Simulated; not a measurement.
Mulliken charges of CH6AlBO, SMILES `OB[CH2][AlH2]` from r2SCAN/def2-TZVPP (PBE0-D4/def2-TZVP geometry).

| atom | x (Å) | y (Å) | z (Å) | charge (e) |
| --- | --- | --- | --- | --- |
| O1 | -1.380 | 1.154 | -0.951 | -0.314 |
| B2 | -0.083 | 1.004 | -0.548 | 0.122 |
| C3 | 0.543 | -0.401 | -0.539 | -0.322 |
| Al4 | 0.222 | -1.242 | 1.202 | 0.499 |
| H5 | -1.684 | 2.062 | -0.899 | 0.213 |
| H6 | 0.516 | 1.974 | -0.155 | -0.050 |
| H7 | 1.634 | -0.352 | -0.631 | 0.085 |
| H8 | 0.117 | -1.070 | -1.293 | 0.089 |
| H9 | -0.729 | -2.508 | 1.313 | -0.159 |
| H10 | 0.928 | -0.672 | 2.505 | -0.163 |

By hand: the dipole of these point charges (1 e Å = 4.8032 D).

Σ q r = (0.089, -0.007, 0.036) e Å, of length 0.096 e Å = 0.46 D.

How does the dipole of the full density compare? (Estimate.)

The calculation gave: (0.032, 0.179, -0.085) e Å, 0.96 D; the point charges give 0.48 times that, at 94° from its direction.

Point charges leave out the atoms' own dipoles, such as those of lone pairs, and Mulliken's split depends on the basis, so the two needn't agree.

Wall-clock times of runs on this molecule (10 atoms): PBE0-D4/def2-TZVPP single point, 3.6 s; PBE0-D4/def2-TZVP relaxation, 91 s; PBE0-D4/def2-TZVP vibrational analysis, 2.6 min. They ran on 2 threads of Arm Neoverse V1. The hosts were shared with other jobs. The program was a development build.
